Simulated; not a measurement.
Computed with an electronic-structure code on PBE0-D4/def2-TZVP structures; ΔE is electronic, products minus reactants. CBS: MP2 limit from def2 TZ/QZ plus the TZ coupled-cluster correction, frozen cores. DFT in def2-TZVPP. B3LYP here is the variant with VWN-RPA as its local correlation; programs differ in this. Each species was taken in one conformer, which may not be the lowest.

Consider the formal exchange of groups at the Si–Al bond: `C[S][Al]([OH])[SiH3]` + `F[SiH](F)F` → `F[Si](F)(F)[SiH3]` + `C[S][AlH][OH]`.

Q: Is it downhill or uphill in electronic energy at CCSD(T)/CBS, and by how much? (Estimate.)

A: The calculation gave: Uphill: ΔE = +0.21 eV.

Q: What do these levels give: B3LYP-D4, ωB97X-V, B2PLYP, PBE, MP2/def2-QZVPP, CCSD/CBS(def2)? (An estimate is asked.)

A: The calculation gave: B3LYP-D4 0.16, ωB97X-V 0.15, B2PLYP 0.18, PBE 0.16, MP2/def2-QZVPP 0.23, CCSD/CBS(def2) 0.20 eV.

Largest T1 diagnostic among the species: 0.013.

In def2-TZVPP, CCSD(T) changes the Hartree–Fock value by +0.06 eV (the triples alone add +0.01 eV) and MP2 changes it by +0.07 eV.

Wall-clock times of runs on species here (5 to 12 atoms): PBE0-D4/def2-TZVPP single point (4 runs), 1.4 to 4.7 s each; PBE0-D4/def2-TZVP vibrational analysis (3 runs), 37 s to 2.5 min each. They ran on 2 to 4 threads of Arm Neoverse V1 or Arm Neoverse V2 (where recorded). Some hosts were shared, so the times are rough. The program was a development build.
